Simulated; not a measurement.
Values are calculated unless marked as measured or tabulated.
Kinetic energies: the exact non-interacting value of the Kohn-Sham orbitals and orbital-free approximations, as 100 (|E| - |E exact|)/|E exact|, negative where the magnitude is too small. Species: Li [He] 2s1; Ca9+ [Ne] 3s1; Hg [Hg]. Code: a radial shooting solver on a logarithmic mesh with Libxc functionals. Model: non-relativistic Kohn-Sham, exchange-only PBE, spin-polarised, spherical densities, point nucleus. Every spin shell is full or empty, so the densities are truly spherical. Functionals are evaluated on that one density, not self-consistently.

| functional | Li | Ca9+ | Hg |
|---|---|---|---|
| exact (hartree) | 7.41138 | 647.874 | 18407.8 |
| Thomas-Fermi | -10.35 | -6.95 | -4.62 |
| APBEK | +0.20 | +0.46 | +0.04 |
| revAPBEK | +1.06 | +0.81 | +0.18 |
| Perdew 92 | +0.48 | -0.30 | -0.68 |
| Thakkar | +0.52 | +0.11 | -0.78 |
| Pearson | -4.17 | -1.33 | -0.84 |
| DePristo-Kress | -0.37 | +0.32 | -0.20 |
| Ernzerhof | +3.24 | +0.39 | -0.48 |

Cost: 3 timed runs behind this needed 0.07 to 0.28 s of wall time each, on one thread (processor not recorded).
